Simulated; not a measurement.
Computed with an electronic-structure code on PBE0-D4/def2-TZVP structures; ΔE is electronic, products minus reactants. CBS: MP2 limit from def2 TZ/QZ plus the TZ coupled-cluster correction, frozen cores. This one scheme is used for every species. DFT in def2-TZVPP. B3LYP here is the variant with VWN-RPA as its local correlation; programs differ in this. One conformer a species, not always the lowest.

`C[SiH](O)[Si](O)(O)O` + `O[SiH2]F` → `O[Si](O)(O)O[SiH2]F` + `C[SiH2]O`  (cleavage of the Si–Si bond)

`C[SiH](O)[Si](O)(O)O`:

Z-matrix (Å, degrees):
```
C
Si 1 1.861
H 1 1.093 2 110.5
H 1 1.092 2 110.9 3 120.3
H 1 1.093 2 110.4 3 -119.5
O 2 1.656 1 108.8 3 175.2
Si 2 2.349 1 113.8 3 -65.5
H 2 1.498 1 108.4 3 55.4
H 6 0.960 2 114.5 1 144.3
O 7 1.646 2 101.1 1 -142.5
O 7 1.642 2 116.4 1 -26.2
O 7 1.649 2 114.4 1 94.8
H 10 0.960 7 117.9 2 166.7
H 11 0.959 7 116.0 2 104.2
H 12 0.958 7 117.3 2 44.7
```

`O[SiH2]F`:

Cartesian coordinates in Å:
```
O 0.828 0.200 -0.946
Si -0.193 0.119 0.322
F 0.207 -1.075 1.302
H 0.784 -0.475 -1.623
H -0.044 1.389 1.057
H -1.582 -0.158 -0.112
```

`O[Si](O)(O)O[SiH2]F`:

Z-matrix (Å, degrees):
```
Si
O 1 1.630
O 1 1.626 2 106.8
O 1 1.626 2 114.8 3 119.9
O 1 1.625 2 108.5 3 -122.9
H 2 0.958 1 117.7 3 165.0
H 3 0.958 1 117.3 2 -35.9
H 4 0.958 1 117.1 2 -72.0
Si 5 1.620 1 145.5 2 166.0
F 9 1.594 5 108.8 1 -94.5
H 9 1.477 5 108.6 1 149.0
H 9 1.478 5 111.3 1 23.6
```

`C[SiH2]O`:

Z-matrix (Å, degrees):
```
C
Si 1 1.863
H 1 1.093 2 111.0
H 1 1.094 2 110.2 3 119.8
H 1 1.093 2 111.5 3 -120.7
O 2 1.652 1 112.6 3 57.7
H 2 1.492 1 108.9 3 -179.5
H 2 1.483 1 110.6 3 -59.4
H 6 0.957 2 117.7 1 68.6
```

| level | ΔE (kJ/mol) | difference from CCSD(T)/CBS |
| --- | --- | --- |
| PBE-D4 | -118.9 | 33.8 |
| r2SCAN-D4 | -146.8 | 5.9 |
| PBE0-D4 | -134.4 | 18.3 |
| B3LYP-D4 | -147.6 | 5.1 |
| ωB97X-V | -146.6 | 6.1 |
| ωB97M-V | -152.7 | 0.0 |
| B2PLYP | -154.8 | -2.1 |
| PBE | -120.7 | 32.0 |
| r2SCAN | -147.5 | 5.2 |
| PBE0 | -136.2 | 16.5 |
| B3LYP | -150.3 | 2.4 |
| HF/def2-TZVPP | -189.1 | -36.4 |
| MP2/def2-TZVPP | -157.9 | -5.2 |
| SCS-MP2/def2-TZVPP | -162.2 | -9.5 |
| CCSD/def2-TZVPP | -160.3 | -7.6 |
| CCSD(T)/def2-TZVPP | -154.6 | -1.9 |
| HF/def2-QZVPP | -192.2 | -39.5 |
| MP2/def2-QZVPP | -157.9 | -5.2 |
| SCS-MP2/def2-QZVPP | -162.2 | -9.5 |
| HF/CBS(def2) | -192.6 | -39.9 |
| MP2/CBS(def2) | -156.0 | -3.3 |
| CCSD/CBS(def2) | -158.4 | -5.7 |
| CCSD(T)/CBS | -152.7 | 0 |

Largest T1 diagnostic among the species: 0.012.

In def2-TZVPP, CCSD(T) changes the Hartree–Fock value by +34.5 kJ/mol (the triples alone add +5.7 kJ/mol) and MP2 changes it by +31.3 kJ/mol. From PBE to PBE0 (25 % exact exchange), in def2-TZVPP and without D4, ΔE moves by −15.5 kJ/mol.

CCSD(T)/CBS has its own doubt, a few kJ/mol and more with outer-core shells, so smaller differences from it don't rank the levels.

Wall-clock times of runs on species here (6 to 15 atoms): PBE-D4/def2-TZVPP single point (4 runs), 1.5 to 14 s each on 2 threads, plus one NVIDIA H100 GPU for 2 of the runs; B3LYP-D4/def2-TZVPP single point (4 runs), 2.2 to 14 s each on 2 threads, plus one NVIDIA H100 GPU for 2 of the runs; r2SCAN-D4/def2-TZVPP single point (4 runs), 2.9 to 14 s each on 2 threads, plus one NVIDIA H100 GPU for 2 of the runs; MP2/def2-QZVPP single point (3 runs), 7.5 to 16 s each on 2 threads, plus one NVIDIA H100 GPU for 2 of the runs; CCSD(T)/def2-TZVPP single point (4 runs), 15 to 56 s each on 2 threads, plus one NVIDIA H100 GPU for 2 of the runs; PBE0-D4/def2-TZVP vibrational analysis (2 runs), 38 s to 2.1 min each on 2 threads. The processor was AMD EPYC 7R13 (where recorded). Some hosts and some GPUs were shared, so the times are rough. The program was a development build.
